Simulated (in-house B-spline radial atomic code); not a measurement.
The outermost shell (largest non-relativistic mean radius) with and without relativity; Dirac values are averaged over j. Computed with a radial B-spline atomic code at the basis-set limit: non-relativistic Hartree-Fock and Dirac-Hartree-Fock, averages of the configuration (point nuclei without relativity, finite nuclei with it).

```tsv
ion	configuration	outermost shell	radius non-relativistic (bohr)	radius Dirac (bohr)	radius change (%)	level non-relativistic (eV)	level Dirac (eV)	spin-orbit splitting (eV)
Ne4+	[He] 2s2 2p2	2s	0.76643	0.76522	-0.15895	-143.691	-143.91	-
S4+	[Ne] 3s2	3s	1.4871	1.4829	-0.28557	-70.804	-70.999	-
Sr4+	[Ar] 3d10 4s2 4p4	4p	1.4603	1.4519	-0.57739	-71.326	-71.586	1.4158
Ba4+	[Kr] 4d10 5s2 5p4	?	?	?	?	?	?	?
Pr4+	[Xe] 4f1	5p	1.6427	1.6179	-1.5077	-66.871	-67.655	3.6836
Eu4+	[Xe] 4f5	5p	1.5375	1.5051	-2.1067	-71.456	-72.811	4.8876
Ta4+	[Xe] 4f14 5d1	?	?	?	?	?	?	?
Cm4+	[Rn] 5f6	6p	1.6942	1.5968	-5.7486	-66.177	-70.741	14.204
```

Problem. Fill in the row of Ba4+.

Solution. outermost shell: 5p; radius non-relativistic (bohr): 1.8124; radius Dirac (bohr): 1.7893; radius change (%): -1.2735; level non-relativistic (eV): -59.005; level Dirac (eV): -59.537; spin-orbit splitting (eV): 2.5409.

Problem. Fill in the row of Ta4+.

Solution. outermost shell: 5d; radius non-relativistic (bohr): 1.7161; radius Dirac (bohr): 1.7421; radius change (%): 1.5137; level non-relativistic (eV): -48.286; level Dirac (eV): -47.014; spin-orbit splitting (eV): 0.75162.

Problem. Which member changes most?

Solution. Curium (Cm4+): its 6p shell contracts by 5.7 %.

Time and hardware: 16 timed runs behind this needed 0.02 to 1.8 s of wall time each (median 0.41 s), on one thread (processor not recorded).
